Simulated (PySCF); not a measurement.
# Two-component Hartree-Fock for Lr(69+) (lawrencium, charge +69)

Start: [Ar] 3d10 4s2 4p4; 4p1/2 filled at m_j = -1/2, +1/2; 4p3/2 filled at m_j = +1/2, +3/2. Calculated with PySCF 2.14 in an even-tempered Gaussian basis (15 s from 14 bohr⁻², ratio 2.8; 14 p from 18 bohr⁻², ratio 2.8; 9 d from 32 bohr⁻², ratio 2.8; 4 f from 76 bohr⁻², ratio 3): generalised Hartree-Fock with the X2C-1e Hamiltonian and a Gaussian nucleus; spin-orbit coupling (SO) screened by Boettger's factors.

```tsv
spinor shell	electrons	ε, screened SO (eV)	weight of nominal j (screened SO)	rms radius, screened SO (bohr)
1s1/2	2	-158456.4	1.000	0.0127
2s1/2	2	-34799.9	1.000	0.0516
2p1/2	2	-33837.4	1.000	0.0427
3s1/2	2	-12305.0	1.000	0.131
3p1/2	2	-11882.9	1.000	0.123
3p3/2	4	-10176.2	1.000	0.144
3d3/2	4	-9559.4	1.000	0.123
3d5/2	6	-9234.2	1.000	0.128
4s1/2	2	-5898.3	1.000	0.274
4p1/2	2	-5724.9	1.000	0.264
4p3/2	2	-5155.0	1.000	0.288
```

Task: Where does 2p3/2 lie, and what is the 2p spin-orbit splitting (screened SO)?

Result: At -26997.1 eV, 6840.3 eV above 2p1/2.

```
   quantity   screened SO
E (hartree)  -33354.84932
        M_J             2
       ⟨J²⟩         6.001
       ⟨L²⟩         3.571
       ⟨S²⟩         1.619
```

Each row is a mean over spinors that exchange with the open shell spreads, by up to 26.473 eV (4s1/2).

Breit and QED terms are absent; they matter most for the inner s and p1/2 levels.

Densities and radii are taken from the X2C orbitals without a picture-change correction, which distorts them close to the nucleus.

Time and hardware: the PySCF run behind this took 19 s (wall time) on one thread of Arm Neoverse V1. The host was shared with other jobs. Work shared with other runs, such as the integrals, isn't counted.
